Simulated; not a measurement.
Relaxation path of B(Me)3 (intended: SMILES CB(C)C) (flat 2D drawing taken as the geometry). Level of theory: PBE/def2-TZVP, restricted.

```xyz
13

B      0.0001     0.0001     0.0000
C      1.3667     0.7892     0.0000
H      2.3095     1.3335     0.0000
H      1.9122    -0.1557     0.0000
H      0.8230     1.7310     0.0000
C     -1.3665     0.7892     0.0000
H     -2.3110     1.3345     0.0000
H     -1.9107    -0.1535     0.0000
H     -0.8228     1.7308     0.0000
C      0.0001    -1.5779     0.0000
H      0.0001    -2.6654     0.0000
H     -1.0902    -1.5779     0.0000
H      1.0893    -1.5779     0.0000
```
Charge 0, spin multiplicity 1.

Energy above the end point at the optimiser's evaluations (trial steps that it rejected included):

```
evaluation | kcal/mol
        1 | ############################## 295.82
        3 | ############################## 293.66
        6 | ######################## 238.53
        8 | ########## 97.59
       10 | ### 27.57
       12 |  2.54
       15 |  0.03
       17 |  0.01
       19 |  0.00
       21 |  0.00
       24 |  0.00
       26 |  0.00
```

Distances along the way (Å):

```json
[
 {"evaluation": "1", "C10–H11": "1.09", "C2–H3": "1.09", "C6–H7": "1.09"},
 {"evaluation": "6", "C10–H11": "1.12", "C2–H3": "1.12", "C6–H7": "1.13"},
 {"evaluation": "11", "C10–H11": "1.12", "C2–H3": "1.13", "C6–H7": "1.13"},
 {"evaluation": "16", "C10–H11": "1.11", "C2–H3": "1.11", "C6–H7": "1.11"},
 {"evaluation": "21", "C10–H11": "1.11", "C2–H3": "1.11", "C6–H7": "1.11"},
 {"evaluation": "26", "C10–H11": "1.11", "C2–H3": "1.11", "C6–H7": "1.11"}
]
```

Outcome: the intended bonds are there; minimum (C1). The run left the plane of its flat start without a push: numerical noise or an electronic solution of lower symmetry broke it.
